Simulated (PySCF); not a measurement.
These are PBE-D3(BJ)/def2-TZVP // PBE0-D4/def2-TZVP (PySCF) values and carry that method's errors. All species are isolated molecules in the gas phase. One relaxed conformer stands for a flexible species; it need not be the lowest. Excitations are Tamm–Dancoff values on a coarser integration grid. The basis has no diffuse functions, so Rydberg states are missing or too high.

Reference species (SMILES): `C1N[SiH2]N1` (neutral, multiplicity 1).

```
Property                Value
-------------------  --------
HOMO                 -5.16 eV
S1 excitation (TDA)   4.39 eV
S1–T1 gap (TDA)       0.21 eV
```

Changed species: `N([SiH2]N)=C`.

Task: Give the shifts of the HOMO, S1 excitation (TDA) and S1–T1 gap (TDA).

Result: the HOMO falls by 0.40 eV, to -5.56 eV; the S1 excitation (TDA) drops by 0.51 eV, to 3.88 eV; the S1–T1 gap (TDA) rises by 0.38 eV, to 0.59 eV.
